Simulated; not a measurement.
All-electron atom: Am X in [Hg] 5f3 6p3. Method: scalar-relativistic Kohn-Sham, PBE, spin-unpolarised, spherical densities, point nucleus; computed with a radial shooting solver on a logarithmic mesh with Libxc functionals.

X-ray form factor f0, the Fourier transform of the density (f0(0) = 86):

sin(theta)/lambda (1/angstrom)  f0 (electrons)
0.05                                    85.442
0.1                                     83.829
0.15                                    81.328
0.2                                     78.177
0.25                                    74.633
0.3                                     70.932
0.4                                     63.737
0.5                                     57.372
0.6                                     51.949
0.8                                     43.348
1                                       36.853
1.25                                    30.605
1.5                                     25.619
2                                       18.527

The calculation behind this took 0.28 s on one thread (processor not recorded).
